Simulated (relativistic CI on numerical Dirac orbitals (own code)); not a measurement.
# Judd-Ofelt analysis for Md5+

Calculated at this level of theory: Dirac-Coulomb-Breit CI, KLI orbitals optimised for each configuration, a model potential for QED, unscaled Slater integrals (own radial code, finite nucleus).

Configuration 5f10 alone, in intermediate coupling. Take Ω₂ = 3.58, Ω₄ = 1.79, Ω₆ = 0.9 (10⁻²⁰ cm²) and refractive index n = 1.65 as given. A_ED = 64π⁴e²ν³ n(n² + 2)²/[27h(2J + 1)] Σ Ω_λ |U^λ|², in Gaussian units with ν in cm⁻¹, and A_MD is n³ times the free-ion magnetic-dipole rate; a dash marks a rate that is forbidden or under 2 % of the level's free-ion decay.

Emitting level 5G_6 at 29812 cm⁻¹ (radiative decay alone: multiphonon quenching in a host is left out, and the level can lie too high or too low):

```
  To  ν (cm⁻¹)  U² squared  U⁴ squared  U⁶ squared  Free-ion A(M1) (s⁻¹)
5I_8     29812      1.2239      0.6148      0.0040                     -
5I_7     15534      0.1849      0.5667      0.7075                  69.6
3G_5     14158      0.4434      0.1949      0.0260                  7.85
5I_6     11228      0.0006      0.0014      0.1445                  8.67
3D_2     10821      0.0000      0.0911      0.0035                     -
5F_4      4699      0.0172      0.0982      0.0996                     -
5I_5      3753      0.2779      0.0470      0.1015                     -
5F_4      3403      0.1540      0.0837      0.0017                     -
3K_8      3097      0.0283      0.0042      0.1171                     -
```

**Question.** Give the rates, branching ratios and the radiative lifetime.

**Answer.** The rates are:

```json
{"To": "5I_8", "λ (nm)": "335", "A_ED (s⁻¹)": "33100", "A_MD (s⁻¹)": "0", "β (%)": "89.8"}
{"To": "5I_7", "λ (nm)": "644", "A_ED (s⁻¹)": "1970", "A_MD (s⁻¹)": "313", "β (%)": "6.2"}
{"To": "3G_5", "λ (nm)": "706", "A_ED (s⁻¹)": "1270", "A_MD (s⁻¹)": "35.3", "β (%)": "3.5"}
{"To": "5I_6", "λ (nm)": "891", "A_ED (s⁻¹)": "43.4", "A_MD (s⁻¹)": "38.9", "β (%)": "0.2"}
{"To": "3D_2", "λ (nm)": "924", "A_ED (s⁻¹)": "47.9", "A_MD (s⁻¹)": "0", "β (%)": "0.1"}
{"To": "5F_4", "λ (nm)": "2128", "A_ED (s⁻¹)": "7.73", "A_MD (s⁻¹)": "0", "β (%)": "0.0"}
{"To": "5I_5", "λ (nm)": "2665", "A_ED (s⁻¹)": "14.1", "A_MD (s⁻¹)": "0", "β (%)": "0.0"}
{"To": "5F_4", "λ (nm)": "2939", "A_ED (s⁻¹)": "6.3", "A_MD (s⁻¹)": "0", "β (%)": "0.0"}
{"To": "3K_8", "λ (nm)": "3229", "A_ED (s⁻¹)": "1.45", "A_MD (s⁻¹)": "0", "β (%)": "0.0"}
```

τ_rad = 2.72e-05 s. Computed level positions enter as ν³, so measured ones would change the rates. For the strongest line (335 nm) and an assumed effective width Δλ = 3.4 nm (300 cm⁻¹), the Füchtbauer-Ladenburg formula σ = λ⁴A/(8πcn²Δλ) gives a peak emission cross-section of 6 × 10⁻²⁰ cm². The line to 5I_8 has a large U² element and is therefore hypersensitive to the surroundings through Ω₂.

Timing: the calculation behind this took 0.37 s (wall time) on one thread (processor not recorded).
